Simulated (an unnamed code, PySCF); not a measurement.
C3H6O2Si, SMILES C=C1OC([SiH3])O1. Atoms are numbered in the order given.

```xyz
12

C      2.5931    -0.5426     0.0000
C      1.3726    -0.0212     0.0000
O      0.5335     0.3332     1.0152
C     -0.4010     0.7065     0.0000
Si    -1.9904    -0.3686     0.0000
O      0.5335     0.3332    -1.0152
H      3.0877    -0.7523    -0.9465
H      3.0877    -0.7523     0.9465
H     -0.5815     1.7982     0.0000
H     -2.7806    -0.0412     1.2218
H     -2.7806    -0.0412    -1.2218
H     -1.5714    -1.7969     0.0000
```

Geometry: PBE0-D3(BJ)/def2-SVP. The structure was generated by enumeration, and PubChem lists no compound with its InChIKey, so it may never have been made.

Two levels are set side by side: PBE-D3(BJ)/def2-SVP (unnamed code) and PBE0-D3(BJ)/def2-SVP (unnamed code). Each level has its own optimised geometry; the coordinates shown are those of the second. Frequencies come from the Hessian of PySCF at each geometry. Differences are taken from unrounded values.

| quantity | PBE0-D3(BJ) | PBE-D3(BJ) | PBE-D3(BJ) minus PBE0-D3(BJ) |
|---|---|---|---|
| mean bond length (Å) | 1.382 | 1.395 | 0.012 |
| bond C1–C2 (Å) | 1.327 | 1.339 | 0.011 |
| bond C2–O3 (Å) | 1.364 | 1.381 | 0.017 |
| bond C2–O6 (Å) | 1.364 | 1.381 | 0.017 |
| bond O3–C4 (Å) | 1.429 | 1.447 | 0.017 |
| bond C4–Si5 (Å) | 1.919 | 1.930 | 0.011 |
| bond C4–O6 (Å) | 1.429 | 1.447 | 0.017 |
| bond C1–H7 (Å) | 1.088 | 1.096 | 0.008 |
| bond C1–H8 (Å) | 1.088 | 1.096 | 0.008 |
| bond C4–H9 (Å) | 1.107 | 1.116 | 0.010 |
| bond Si5–H10 (Å) | 1.491 | 1.502 | 0.011 |
| bond Si5–H11 (Å) | 1.491 | 1.502 | 0.011 |
| bond Si5–H12 (Å) | 1.489 | 1.499 | 0.010 |
| highest harmonic wavenumber (cm⁻¹) | 3333 | 3242 | -91 |
| mean harmonic wavenumber (cm⁻¹) | 1208 | 1159 | -49 |
| zero-point energy (kcal/mol) | 51.80 | 49.72 | -2.08 |

Exact exchange shortens and stiffens bonds; PBE has none. Differences between two approximate levels are no errors against the true value.
